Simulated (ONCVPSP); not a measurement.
lead: what ONCVPSP 4.0.1 does with a changed input

Command:

```bash
oncvpsp.x < Pb.dat > Pb.out
```

Input:

```
# ATOM AND REFERENCE CONFIGURATION
# atsym  z   nc   nv     iexc    psfile
  Pb 82.00   10    5  -001012      upf
#
#   n    l    f
    1    0    2.00
    2    0    2.00
    2    1    6.00
    3    0    2.00
    3    1    6.00
    3    2   10.00
    4    0    2.00
    4    1    6.00
    4    2   10.00
    4    3   14.00
    5    0    2.00
    5    1    6.00
    5    2   10.00
    6    0    2.00
    6    1    1.50
#
# PSEUDOPOTENTIAL AND OPTIMIZATION
# lmax
    3
#
#   l,   rc,      ep,       ncon, nbas, qcut
    0    1.30    0.00    5    9    8.30
    1    1.75    0.00    4    8    6.50
    2    1.50    0.00    4    8   11.10
    3    1.70    0.06    4    8    7.50
#
# LOCAL POTENTIAL
# lloc, lpopt,  rc(5),   dvloc0
    4    5    0.85    0.00
#
# VANDERBILT-KLEINMAN-BYLANDER PROJECTORs
# l, nproj, debl
    0    5    3.00
    1    2    3.30
    2    1    2.40
    3    2    3.50
#
# MODEL CORE CHARGE
# icmod, fcfact, rcfact
    0    0.00    0.00
#
# LOG DERIVATIVE ANALYSIS
# epsh1, epsh2, depsh
   -7.00    5.00    0.04
#
# OUTPUT GRID
# rlmax, drl
    6.00    0.01
#
# TEST CONFIGURATIONS
# ncnf
    4
# nvcnf
#   n    l    f
    5
    5    0    2.00
    5    1    6.00
    5    2   10.00
    6    0    2.00
    6    1    2.00
#
    5
    5    0    2.00
    5    1    6.00
    5    2   10.00
    6    0    2.00
    6    1    1.00
#
    5
    5    0    2.00
    5    1    6.00
    5    2   10.00
    6    0    2.00
    6    1    0.00
#
    5
    5    0    2.00
    5    1    6.00
    5    2   10.00
    6    0    0.00
    6    1    4.00
#
```

This is an input that runs to its end, with one change: nproj of l = 0 set to 5. The unchanged file is no sound one. Note: ghosts flagged at negative energy: s at -56.9 eV; GHOST(+) flagged for p at 184.1 eV. A true bound ghost makes a file unfit for plane-wave use.

Task: How does the run end?

Result: The program stops during the generation: "optimize: ERROR ps0norm > uunorm, code will stop".

```

    Fraction of norm inside rc  0.061608
    Optimizing pswf for qcut=   8.30 a_B^-1,  ecut=  34.46 Ha
    Residual kinetic energy error=  2.12D-03 Ha

    Energy error per electron        Cutoff
         Ha          eV             Ha
         0.01000     0.27211       28.98
         0.00100     0.02721       37.49
         0.00010     0.00272       63.02
         0.00001     0.00027      100.82

Calculating optimized projector #   5

 for l=   0

    Fraction of norm inside rc  0.048339
    Optimizing pswf for qcut=   8.30 a_B^-1,  ecut=  34.46 Ha

optimize: ERROR ps0norm > uunorm, code will stop
```

Of two timed runs behind this (1 unconverged or failed), the shorter lasted 2.1 s of wall time and the longer 5.6 s, on one thread (processor not recorded).
